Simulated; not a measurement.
The input:
Input:
```yaml
crystal:
  periodic: [false, false, false]
  atoms:
    - {symbol: Cl, position_ang: [-0.00000000, -0.00000000, -2.11796384]}
    - {symbol: I, position_ang: [0.00000000, 0.00000000, 0.67934689]}
basis:
  gaussian:
    orbitals: def2-SVP
hamiltonian:
  xc: b3lyp
magnetization: {spin_polarized: false, initial_magnetization: 4}
```

Problem. What does this run give for the number of basis functions and the total energy?

Solution. 
The number of basis functions is 44 and the total energy is -757.355118 Ha. This is the restricted open-shell quintet (four unpaired electrons, so <S^2> is 6 by construction) at a stretched bond. It is an excited state: the ground state of ICl is a singlet.
